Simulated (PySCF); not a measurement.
**Computed properties of In(Cl)2(Me)(OH2) (CH5Cl2InO), SMILES O.[Cl][In]([Cl])[CH3] (of its parts, which are bonded in the computed structure), neutral, multiplicity 1**

In(Cl)2(Me)(OH2) (CH5Cl2InO), SMILES O.[CH3][In]([Cl])[Cl] (of its parts, which are bonded in the computed structure), neutral, multiplicity 1. Coordinates come from a B3LYP-D3(BJ)/def2-SVP optimisation. The structure was generated by enumeration; whether it is a known compound was not checked. The def2 effective core potentials stand for the cores of In; spin–orbit coupling is left out. The values are those of a single conformer. All values are computed for the isolated molecule unless a solvent is named; none is compared with measurement here.

**Structure.** The optimised structure has Cs symmetry. All 24 harmonic modes at B3LYP-D3(BJ)/def2-SVP (PySCF) are real, so it is a minimum.

**Vibrations.** The strongest infrared lines (harmonic, unscaled, degenerate partners summed) lie at 602 cm⁻¹ (374 km/mol, H 86 %, O 11 %), 3766 cm⁻¹ (135 km/mol, H 93 %), 344 cm⁻¹ (83 km/mol, Cl 70 %, In 23 %). The softest mode is at 35 cm⁻¹ and the zero-point energy is 39.4 kcal/mol.

**Electronic structure.** ωB97X/def2-TZVP (PySCF) places the frontier levels at -10.63 and 0.66 eV, a gap of 11.29 eV, and gives a dipole moment of 3.03 D and a mean polarisability of 78.5 bohr³. PBE/def2-TZVP (PySCF) at the same geometry gives -7.02 and -2.20 eV, so its gap is 6.47 eV narrower. An orbital gap is neither the optical nor the fundamental gap.

**Excitations.** TDA-ωB97X/def2-SVPD (PySCF) has S1 at 6.48 eV (191 nm, f = 0.047, weak); the most intense of the 10 singlets computed lies at 7.53 eV (f = 0.34). T1 (TDA) is at 5.49 eV, 0.99 eV under S1. TDA-PBE/def2-SVPD (PySCF) puts S1 at 4.98 eV. No vertical singlet excitation falls in the visible range (under 3.1 eV).
